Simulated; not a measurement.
Values are calculated unless marked as measured or tabulated.
Species: Mc. Configuration: [Rn] 5f14 6d10 7s2 7p3 (a chosen configuration; the ground configuration is not known).

Code: a radial shooting solver on a logarithmic mesh with Libxc functionals. Model: Dirac Kohn-Sham, BLYP, spin-unpolarised, spherical densities, point nucleus; open shells fill j = l - 1/2 first.

Energy parts (eV):
| part | energy |
|---|---|
| total | -1393915.13 |
| kinetic | 2131939.59 |
| electron-nucleus | -3995333.92 |
| Hartree | 489898.28 |
| exchange-correlation | -20419.09 |

Orbitals (lengths in bohr, moments of r in powers of bohr; r(max) is where P^2 peaks; r(90%) holds 90 % of the orbital's charge):
orbital  occ.  eigenvalue (eV)      <r^2>  r(90%)   <1/r>    r(max)  small-component weight
1s1/2       2        -208214.7  0.0001248  0.0177   209.4  0.004770                2.25e-01
2s1/2       2        -42919.23   0.001769  0.0615   56.60   0.03245                5.60e-02
2p1/2       2        -41556.91   0.001134  0.0517   56.01   0.02079                5.61e-02
2p3/2       4        -28794.54   0.002289  0.0706   29.68   0.03350                4.11e-02
3s1/2       2        -11561.71    0.01185   0.151   19.40   0.09428                1.96e-02
3p1/2       2        -10970.24    0.01037   0.144   19.15   0.08579                1.96e-02
3p3/2       4        -7865.562    0.01639   0.178   12.14    0.1103                1.51e-02
3d3/2       4        -7067.908    0.01195   0.157   12.04   0.08316                1.50e-02
3d5/2       6        -6562.465    0.01345   0.166   11.09   0.08900                1.41e-02
4s1/2       2        -3348.744    0.05340   0.312   8.135    0.2094                7.69e-03
4p1/2       2        -3071.872    0.05193   0.310   7.964    0.2043                7.56e-03
4p3/2       4        -2179.219    0.07598   0.373   5.595    0.2489                5.85e-03
4d3/2       4        -1788.866    0.07174   0.368   5.427    0.2349                5.61e-03
4d5/2       6        -1650.853    0.07840   0.384   5.088    0.2460                5.28e-03
4f5/2       6        -1139.620    0.06648   0.365   4.879    0.2002                4.92e-03
4f7/2       8        -1098.658    0.06937   0.372   4.754    0.2049                4.78e-03
5s1/2       2        -894.7902     0.2047   0.602   3.736    0.4162                2.96e-03
5p1/2       2        -772.4841     0.2126   0.616   3.599    0.4203                2.83e-03
5p3/2       4        -511.7553     0.3065   0.739   2.685    0.5032                2.13e-03
5d3/2       4        -345.4711     0.3415   0.790   2.486    0.5177                1.88e-03
5d5/2       6        -309.7411     0.3733   0.826   2.346    0.5401                1.75e-03
5f5/2       6        -111.8837     0.4900   0.973   1.996    0.5730                1.32e-03
5f7/2       8        -103.9600     0.5133   0.997   1.943    0.5849                1.27e-03
6s1/2       2        -174.9904     0.8221    1.21   1.677    0.8152                9.24e-04
6p1/2       2        -129.9779     0.9321    1.29   1.553    0.8539                8.18e-04
6p3/2       4         -71.8855      1.448    1.62   1.163     1.045                5.40e-04
6d3/2       4         -22.1689      2.331    2.11  0.9144     1.219                3.41e-04
6d5/2       6         -17.2955      2.705    2.28  0.8458     1.292                2.95e-04
7s1/2       2         -16.9063      4.844    3.00  0.6306     1.811                1.62e-04
7p1/2       2          -7.2616      7.603    3.85  0.5034     2.109                1.01e-04
7p3/2       1          -2.5203      17.68    6.00  0.3259     3.000                3.97e-05

The highest occupied level is 7p3/2 at -2.520 eV. The density falls to 0.001 e/bohr^3 at r = 4.71 bohr.

Time and hardware: the calculation behind this took 0.28 s of wall time on one thread (processor not recorded).
